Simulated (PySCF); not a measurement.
## Electron correlation in At⁻ (astatine, charge -1)

[Rn], closed-shell 1S. Calculation: PySCF 2.14, in aug-cc-pVTZ-PP with one added diffuse shell each of d, f type with ECP60MDF (6s5p5d3f, 67 functions); a scalar-relativistic core potential. Frozen: 5s2 5p6 5d10; 8 electrons correlated.

```tsv
level	correlation energy (mhartree)
CCSD	-145.05
(T)	-6.16
CCSD(T)	-151.21
```

Diagnostics: T1 = 0.0077, D1 = 0.0121, largest double amplitude 0.025.

Cost of the coupled-cluster step: of the order of 2.2 core-seconds, for 8 correlated electrons.
